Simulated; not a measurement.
The numbers below are computed, except where a source is named.
All-electron atom: the actinium ion Ac20+ in [Xe] 4f14 5d1. Level of theory: Dirac Kohn-Sham, LB94 model potential, spin-unpolarised, spherical densities, finite nucleus; open shells fill j = l - 1/2 first; Fermi nuclear charge, rms radius 5.6697 fm (a radial shooting solver on a logarithmic mesh with Libxc functionals).

Normalised radial functions P(r) = r R(r) (large component), r in bohr:

r,5d3/2,5d5/2
0.002148,0.0004,0.0001
0.00282,0.0007,0.0003
0.003672,0.0012,0.0006
0.004819,0.0024,0.0013
0.006275,0.0044,0.0027
0.008237,0.0084,0.0056
0.01073,0.0157,0.0112
0.01408,0.0297,0.0225
0.01833,0.0540,0.0432
0.02406,0.0970,0.0812
0.03133,0.1640,0.1428
0.04113,0.2648,0.2387
0.05355,0.3871,0.3602
0.07029,0.5042,0.4848
0.09153,0.5381,0.5378
0.1201,0.3938,0.4231
0.1564,0.0311,0.0858
0.2053,-0.4626,-0.4073
0.2674,-0.7619,-0.7444
0.3509,-0.5606,-0.6056
0.457,0.1477,0.0619
0.5998,0.9755,0.9047
0.781,1.3203,1.3059
1.025,1.0238,1.0553
1.335,0.4761,0.5088
1.752,0.1153,0.1280
2.282,0.0136,0.0157

5d3/2: eigenvalue -475.55 eV, 2 radial nodes at r = 0.159, 0.436 bohr, <r> = 0.819 bohr, 90 % of the charge inside 1.16 bohr. 5d5/2 (empty): eigenvalue -466.54 eV, 2 radial nodes at r = 0.164, 0.448 bohr, <r> = 0.836 bohr, 90 % of the charge inside 1.19 bohr.

Run time: the run behind this took 0.16 s (wall time) on one thread (processor not recorded).
